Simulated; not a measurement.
Isolated molecules relaxed with PBE0-D4/def2-TZVP; ΔE leaves out vibrations. CCSD(T)/CBS is the MP2 limit (def2-TZVPP, def2-QZVPP) plus CCSD(T) − MP2 in def2-TZVPP, frozen cores. This one scheme is used for every species. DFT in def2-TZVPP. Each species was taken in one conformer, which may not be the lowest.

Consider the substitution at a C–B bond: `C=C([SiH3])BN` + CH₃NH₂ → `C=C([SiH3])NC` + `BN`.

CCSD(T)/CBS gives +56.9 kJ/mol.

(1) Another level gave +44.7 kJ/mol. Which?
A. PBE/def2-TZVPP
B. PBE0/def2-TZVPP
C. HF/def2-TZVPP
D. SCS-MP2/def2-TZVPP

Largest T1 diagnostic among the species: 0.013.

## Answers

(1) A. PBE 44.7, SCS-MP2/def2-TZVPP 54.6, PBE0 48.8, HF/def2-TZVPP 59.6 kJ/mol.

In def2-TZVPP, CCSD(T) changes the Hartree–Fock value by −4.1 kJ/mol (the triples alone add −1.6 kJ/mol) and MP2 changes it by −5.4 kJ/mol. From PBE to PBE0 (25 % exact exchange), in def2-TZVPP and without D4, ΔE moves by +4.0 kJ/mol.

CCSD(T)/CBS has its own doubt, a few kJ/mol and more with outer-core shells, so smaller differences from it don't rank the levels.

Wall-clock times of runs on species here (6 to 14 atoms): PBE0-D4/def2-TZVPP single point (4 runs), 0.65 to 3.7 s each; CCSD(T)/def2-TZVPP single point (4 runs), 2.1 s to 4.8 min each. They ran on 2 to 4 threads of Arm Neoverse V1 (where recorded). Some hosts were shared with other jobs. The program was a development build.
